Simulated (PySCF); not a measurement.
`C=C(C(N)=O)[Si@@H](O)[SiH2]NC`: 4 charge schemes on one density

Species: C4H12N2O2Si2.
Z-matrix (Å and degrees, GFN2-xTB geometry), rows numbered from 1:
```
C 
C   1  1.3262
C   2  1.4746  1  123.16
N   3  1.3506  2  117.97  1    31.53
O   3  1.2247  2  120.49  1  -151.04
Si  2  1.9131  1  125.98  3  -173.02
O   6  1.6282  2  107.88  1   104.73
Si  6  2.2949  2  109.68  1  -129.73
N   8  1.7166  6  107.28  2   -81.85
C   9  1.4415  8  124.40  6  -177.23
H   1  1.0822  2  123.97  3     0.04
H   1  1.0774  2  120.53  3   177.87
H   4  1.0066  3  119.27  2   178.68
H   4  1.0033  3  121.66  2    -1.14
H   6  1.4631  2  105.87  1    -1.88
H   7  0.9561  6  118.01  2    60.46
H   8  1.4712  6  115.18  2   161.94
H   8  1.4868  6  111.34  2    43.45
H   9  1.0109  8  117.51  6    32.32
H  10  1.0881  9  108.74  8    33.02
H  10  1.0923  9  110.31  8   152.09
H  10  1.0963  9  112.63  8   -86.76
```

Density: PBE0/pcSseg-1 (PySCF); schemes: Mulliken, IAO, Hirshfeld and ESP-fitted. Isolated species at its GFN2-xTB geometry (one conformer only).

**Question.** For which atoms does the sign change between the 4 schemes (beyond +0.03 e in one, beyond −0.03 e in another)?

**Answer.** For none.

**Question.** At which atom do the 4 schemes differ most?

**Answer.** At N4: from -0.978 (ESP-fitted) to -0.162 e (Hirshfeld), 0.816 e apart.

**Question.** What partial charge does each atom carry?

**Answer.** In e:

```tsv
atom	environment	Mulliken	IAO	Hirshfeld	ESP-fitted
C1	terminal =CH2 carbon	-0.066	-0.266	-0.070	-0.322
C2	fully substituted alkene carbon	-0.594	-0.320	-0.103	-0.252
C3	amide carbonyl carbon	+0.516	+0.439	+0.172	+0.864
N4	amide nitrogen	-0.394	-0.489	-0.162	-0.978
O5	amide oxygen	-0.489	-0.525	-0.261	-0.607
Si6	oxygen-bound silicon	+0.802	+0.875	+0.320	+0.399
O7	silanol oxygen	-0.544	-0.784	-0.308	-0.604
Si8	SiH2 silicon	+0.457	+0.558	+0.254	+0.178
N9	silicon-bound nitrogen	-0.710	-0.672	-0.249	-0.484
C10	N-methyl carbon	-0.080	-0.293	-0.067	-0.230
H11	vinylic hydrogen	+0.110	+0.139	+0.048	+0.156
H12	vinylic hydrogen	+0.129	+0.162	+0.056	+0.177
H13	amide N–H hydrogen	+0.202	+0.290	+0.146	+0.426
H14	amide N–H hydrogen	+0.201	+0.282	+0.138	+0.415
H15	Si–H hydrogen	-0.112	-0.132	-0.084	-0.055
H16	hydroxyl hydrogen	+0.251	+0.369	+0.162	+0.400
H17	Si–H hydrogen	-0.092	-0.128	-0.087	-0.046
H18	Si–H hydrogen	-0.122	-0.165	-0.107	-0.098
H19	N–H hydrogen	+0.221	+0.262	+0.088	+0.341
H20	methyl hydrogen	+0.108	+0.141	+0.043	+0.133
H21	methyl hydrogen	+0.110	+0.140	+0.042	+0.087
H22	methyl hydrogen	+0.097	+0.119	+0.031	+0.098
```

Mean size of the charges over all atoms: IAO 0.343 e, ESP-fitted 0.334 e, Mulliken 0.291 e, Hirshfeld 0.136 e. Each set sums to the total charge, 0, to within 0.001 e. The IAO scheme counts the electrons in orthogonalised intrinsic atomic orbitals, a minimal basis polarised so that it spans the occupied orbitals exactly. The ESP scheme fits charges at the nuclei, held to the total charge, to the electrostatic potential on points at 1.4 to 2.0 times the van der Waals radii.

**Question.** How many electrons does the Hirshfeld scheme count on N9?

**Answer.** Z − q = 7 − (-0.249) = 7.249.

**Question.** Sum the charges by element.

**Answer.** 
| element | atoms | Mulliken | IAO | Hirshfeld | ESP-fitted |
| --- | --- | --- | --- | --- | --- |
| C | 4 | -0.225 | -0.440 | -0.069 | +0.059 |
| N | 2 | -1.104 | -1.161 | -0.411 | -1.462 |
| O | 2 | -1.033 | -1.308 | -0.569 | -1.211 |
| Si | 2 | +1.259 | +1.432 | +0.574 | +0.577 |
| H | 12 | +1.102 | +1.478 | +0.475 | +2.036 |

**Question.** How closely do the schemes follow one another over all atoms?

**Answer.** Correlation coefficient and root-mean-square difference: IAO with Hirshfeld 0.99, 0.248 e; Mulliken with IAO 0.96, 0.115 e; Mulliken with Hirshfeld 0.95, 0.220 e; IAO with ESP-fitted 0.87, 0.207 e; Hirshfeld with ESP-fitted 0.86, 0.290 e; Mulliken with ESP-fitted 0.84, 0.226 e.

These values come from a run that also computed NMR shieldings. The run took 2.0 min wall on one thread, Arm Neoverse N1 (aarch64), on a shared host, and the process peaked at 1.1 GiB of memory.
